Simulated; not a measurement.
Question: Charge is removed step by step from the 5f level of Es2+, starting from [Rn] 5f11. Code: a radial shooting solver on a logarithmic mesh with Libxc functionals. Model: scalar-relativistic Kohn-Sham, BLYP, spin-unpolarised, spherical densities, point nucleus. At the starting occupation the eigenvalue is -18.864 eV. Estimate the energy to remove one whole electron from this level, the eigenvalue at the end, and how far E(n) bends from a straight line.

Answer: Delta-SCF 26.159 eV; final eigenvalue -33.654 eV; the deviation from the straight line is -1.851 eV at 0.5 electron removed, the largest on the grid computed. Slater's transition state (half an electron removed) gives 26.040 eV. Integrating minus the eigenvalue over the occupation (Janak's theorem) gives 26.113 eV. In this scalar-relativistic scheme the density is built from large components alone, so the theorem holds only approximately. The mean slope of the eigenvalue, de/dn, is 14.8 eV per electron. Ionisation energy of Es2+ in the NIST Atomic Spectra Database: 22.7 eV (semi-empirical).

Beside tabulated values, note that spin-unpolarised runs miss the spin-polarisation part of the exchange energy of open shells, and scalar-relativistic runs lack spin-orbit coupling.

Cost: 5 timed runs behind this took 0.19 to 0.2 s of wall time each (median 0.2 s), on one thread (processor not recorded).
